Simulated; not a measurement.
Reactions of CH₆O₄Si, SMILES `CO[Si](O)(O)O`.

Calculated with an electronic-structure code (gas phase, PBE0-D4/def2-TZVP geometries, no zero-point term in ΔE). CCSD(T)/CBS adds triple-zeta CCSD(T) − MP2 to the extrapolated MP2 energy (def2 sets, frozen cores). This one scheme is used for every species. DFT in def2-TZVPP. Open shells (•) are unrestricted, without spin–orbit coupling. For Ge outer-core shells are correlated without core-valence functions, which leaves a few kJ/mol of doubt a bond. Scalar relativity is left out up to krypton. Each species was taken in one conformer, which may not be the lowest.

```json
{"reaction": "`CO[Si](O)(O)O` + H₂S → `O[Si](O)(O)S` + CH₃OH", "PBE0-D4 (kJ/mol)": "39", "ωB97M-V (kJ/mol)": "48", "MP2/CBS(def2) (kJ/mol)": "46", "CCSD/CBS(def2) (kJ/mol)": "52"}
{"reaction": "`CO[Si](O)(O)O` → `[CH2]` (triplet) + `O[Si](O)(O)O`", "PBE0-D4 (kJ/mol)": "369", "ωB97M-V (kJ/mol)": "375", "MP2/CBS(def2) (kJ/mol)": "378", "CCSD/CBS(def2) (kJ/mol)": "359"}
{"reaction": "`CO[Si](O)(O)O` → `C[O]`• + `O[Si](O)O`•", "PBE0-D4 (kJ/mol)": "504", "ωB97M-V (kJ/mol)": "535", "MP2/CBS(def2) (kJ/mol)": "578", "CCSD/CBS(def2) (kJ/mol)": "538"}
{"reaction": "`CO[Si](O)(O)O` + H–F → `O[Si](O)(O)F` + CH₃OH", "PBE0-D4 (kJ/mol)": "-46", "ωB97M-V (kJ/mol)": "-48", "MP2/CBS(def2) (kJ/mol)": "-42", "CCSD/CBS(def2) (kJ/mol)": "-47"}
{"reaction": "`CO[Si](O)(O)O` + `CNC` → `CN(C)[Si](O)(O)O` + CH₃OH", "PBE0-D4 (kJ/mol)": "42", "ωB97M-V (kJ/mol)": "45", "MP2/CBS(def2) (kJ/mol)": "43", "CCSD/CBS(def2) (kJ/mol)": "48"}
{"reaction": "`CO[Si](O)(O)O` → `OC[Si](O)(O)O`", "PBE0-D4 (kJ/mol)": "115", "ωB97M-V (kJ/mol)": "120", "MP2/CBS(def2) (kJ/mol)": "126", "CCSD/CBS(def2) (kJ/mol)": "127"}
{"reaction": "`CO[Si](O)(O)O` + `CC` → `CC[Si](O)(O)OC` + H₂O", "PBE0-D4 (kJ/mol)": "106", "ωB97M-V (kJ/mol)": "111", "MP2/CBS(def2) (kJ/mol)": "109", "CCSD/CBS(def2) (kJ/mol)": "113"}
{"reaction": "`CO[Si](O)(O)O` + `BO` → `BO[Si](O)(O)O` + CH₃OH", "PBE0-D4 (kJ/mol)": "7", "ωB97M-V (kJ/mol)": "7", "MP2/CBS(def2) (kJ/mol)": "7", "CCSD/CBS(def2) (kJ/mol)": "5"}
{"reaction": "`CO[Si](O)(O)O` + `C[O][GeH]([OH])[F]` → `C[O][GeH]([F])[O]C` + `O[Si](O)(O)O`", "PBE0-D4 (kJ/mol)": "-6", "ωB97M-V (kJ/mol)": "-6", "MP2/CBS(def2) (kJ/mol)": "-7", "CCSD/CBS(def2) (kJ/mol)": "-7"}
{"reaction": "`CO[Si](O)(O)O` + `BOB(F)S` → `BO[Si](O)(O)O` + `COB(F)S`", "PBE0-D4 (kJ/mol)": "-26", "ωB97M-V (kJ/mol)": "-27", "MP2/CBS(def2) (kJ/mol)": "-26", "CCSD/CBS(def2) (kJ/mol)": "-26"}
```

(1) Give the CCSD(T)/CBS values in the same order. (Best estimate.)

Largest T1 diagnostic: 0.019, for `C[O]`•.

Results:

(1) Computed: 49, 370, 545, -44, 45, 124, 110, 6, -7, -26 kJ/mol.

Wall-clock times of runs on species here (2 to 17 atoms): PBE0-D4/def2-TZVPP single point (22 runs), 0.15 to 9.6 s each on 2 to 4 threads, plus one NVIDIA H100 GPU for 3 of the runs; wB97M-V/def2-TZVPP single point (22 runs), 0.55 to 17 s each on 2 to 4 threads, plus one NVIDIA H100 GPU for 3 of the runs; CCSD(T)/def2-TZVPP single point (22 runs), 0.25 s to 6.7 min each on 2 to 4 threads, plus one NVIDIA H100 GPU for 6 of the runs; PBE0-D4/def2-TZVP vibrational analysis (17 runs), 0.8 s to 4.1 min each on 2 to 4 threads, plus one NVIDIA H100 GPU for one of the runs. They ran on various AMD EPYC and Arm Neoverse processors (where recorded). Some hosts and some GPUs were shared, and the program was a development build.
